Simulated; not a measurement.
The numbers below are computed, except where a source is named.
Fractional charge and spin in the 6s shell of radon: the spin-up occupation runs from 0 to 1 and the spin-down occupation from 0 to 1; the fullest corner is Rn+, [Xe] 4f14 5d10 6p(up 2.5, down 2.5) 6s(up 1, down 1). Code: a radial shooting solver on a logarithmic mesh with Libxc functionals. Model: scalar-relativistic Kohn-Sham, PBE, spin-polarised, spherical densities, finite nucleus; Fermi nuclear charge, rms radius of each element as measured or else 0.836 A^(1/3) + 0.57 fm. Energy (eV) minus the two flat planes that join the four corners (they meet along the diagonal where the two added fractions sum to one electron); zero is where a piecewise linear energy would lie.

down \ up       0    0.25     0.5    0.75       1
0           0.000  -1.036  -1.376  -1.028   0.000
0.25       -1.036  -1.323  -0.924   0.154  -0.973
0.5        -1.376  -0.924   0.205  -0.872  -1.291
0.75       -1.028   0.154  -0.872  -1.241  -0.963
1           0.000  -0.973  -1.291  -0.963   0.000

Corners above the fullest one (they belong to Rn2+ and the next ion): (up 1, down 0) 35.843 eV, (up 0, down 1) 35.843 eV, (up 0, down 0) 83.183 eV. With half an added electron in each spin the energy lies 0.205 eV from the planes, and with half an added electron in spin up alone -1.376 eV. The planes are only a guide here: the flat-plane condition holds for ground states with one frontier orbital, while this shell lies below other occupied shells, so the corners above the fullest one are inner-hole states and not the ground states of those ions.

Cost: 15 timed runs behind this took 0.25 to 0.39 s of wall time each (median 0.28 s), on one thread (processor not recorded).
